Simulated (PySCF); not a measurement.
## AcN: frontier orbitals

LC-ωPBE at R = 2.019 Å; Ac ANO-RCC-VDZP, N ANO-RCC-VDZP; spin-free X2C with a Gaussian nucleus (PySCF 2.14). State: triplet, about 0.2 electrons in the 5f shell (Mulliken). Only the outer orbitals are listed, counted within each symmetry.

| spin | orbital | occ. | ε (eV) | on Ac (%) | main shells (%) |
| --- | --- | --- | --- | --- | --- |
| α | 16σ | 1 | -26.75 | 70 | 69 Ac p, 25 N s |
| α | 9π | 1 | -24.46 | 99 | 99 Ac p |
| α | 9π | 1 | -24.46 | 99 | 99 Ac p |
| α | 17σ | 1 | -19.02 | 34 | 63 N s, 24 Ac p |
| α | 18σ | 1 | -9.45 | 27 | 72 N p, 16 Ac d |
| α | 10π | 1 | -8.79 | 29 | 71 N p, 22 Ac d |
| α | 10π | 1 | -8.79 | 29 | 71 N p, 22 Ac d |
| α | 19σ | 1 | -5.92 | 101 | 84 Ac s, 10 Ac p |
| α | 11π | 0 | 0.31 | 99 | 84 Ac p, 15 Ac d |
| α | 11π | 0 | 0.31 | 99 | 84 Ac p, 15 Ac d |
| α | 5δ | 0 | 0.92 | 100 | 99 Ac d |
| β | 16σ | 1 | -25.92 | 76 | 75 Ac p, 22 N s |
| β | 9π | 1 | -24.23 | 99 | 99 Ac p |
| β | 9π | 1 | -24.23 | 99 | 99 Ac p |
| β | 17σ | 1 | -17.40 | 35 | 65 N s, 23 Ac p |
| β | 10π | 1 | -8.29 | 32 | 68 N p, 25 Ac d |
| β | 10π | 1 | -8.29 | 32 | 68 N p, 25 Ac d |
| β | 18σ | 0 | -0.60 | 97 | 79 Ac s, 17 Ac p |
| β | 19σ | 0 | 0.21 | 71 | 36 Ac d, 28 N p, 28 Ac p |
| β | 11π | 0 | 1.14 | 99 | 84 Ac p, 15 Ac d |

Q: Which are the highest filled and the lowest empty level, where do they sit, and how wide is the gap?

A: Highest filled α 19σ at -5.92 eV (in %: 84 Ac s, 10 Ac p); lowest empty β 18σ at -0.60 eV (in %: 79 Ac s, 17 Ac p); the gap at LC-ωPBE is 5.32 eV.

```json
{"bond order (Mayer)": "2.37", "⟨S²⟩": "2.008", "charge on Ac (Mulliken, basis-dependent)": "0.42", "charge on Ac (Löwdin, basis-dependent)": "0.16", "dipole moment (positive dipole means Ac(−)N(+))": "-5.45 D"}
```

Shares are Mulliken populations and can fall outside 0 to 100 %.

These are scalar-relativistic numbers at best; spin–orbit coupling would shift them, the dissociation energy most. The state is the lowest single determinant that the PBE0 search found; with open d or f shells the true ground state can be another one.
